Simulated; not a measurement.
Species: Ca3+. Configuration: [He] 2s2 2p5.5 3s2 3p5 4s0.5 (fractional occupations, a model configuration).

Method: scalar-relativistic Kohn-Sham, BP86, spin-polarised, spherical densities, point nucleus; open shells are filled with parallel spins first; computed with a radial shooting solver on a logarithmic mesh with Libxc functionals.

Energy parts (hartree):
part                       energy
total                  -671.54695
kinetic                 676.24834
electron-nucleus      -1566.95745
Hartree                 253.66079
exchange-correlation    -34.49863

Orbitals (lengths in bohr, moments of r in powers of bohr; r(max) is where P^2 peaks):
orbital  occ.  eigenvalue (hartree)      <r^4>      <r>   <1/r>   r(max)
1s up       1             -147.6988  0.0001622  0.07682   19.75  0.05027
1s down     1             -147.6374  0.0001620  0.07679   19.75  0.05026
2s up       1             -17.31221    0.04177   0.3606   4.092   0.2980
2s down     1             -17.21794    0.04195   0.3610   4.085   0.2983
2p up       3             -14.45832    0.03423   0.3229   3.998   0.2442
2p down   2.5             -14.34697    0.03450   0.3235   3.991   0.2447
3s up       1              -3.17377      2.931    1.091   1.286   0.9577
3s down     1              -3.10940      2.976    1.095   1.282   0.9602
3p up       3              -2.43684      4.038    1.156   1.180   0.9897
3p down     2              -2.37395      4.124    1.162   1.175   0.9938
4s up     0.5              -0.96845      103.7    2.750  0.4884    2.541
4s down     0              -0.92833      110.5    2.787  0.4821    2.561

The highest occupied level is 4s up at -26.353 eV. Summed over all electrons, <r^2> = 15.84 bohr^2, which gives a Langevin (diamagnetic) susceptibility term of -12.5 x 10^-6 cm^3/mol. Spin moment in Bohr magnetons: 2.

Run on one thread of a shared host, so times are rough (Intel(R) Xeon(R) Platinum 8259CL CPU @ 2.50GHz): 0.18 s of CPU time, 0.18 s wall, 13 iterations on 2476 mesh points.
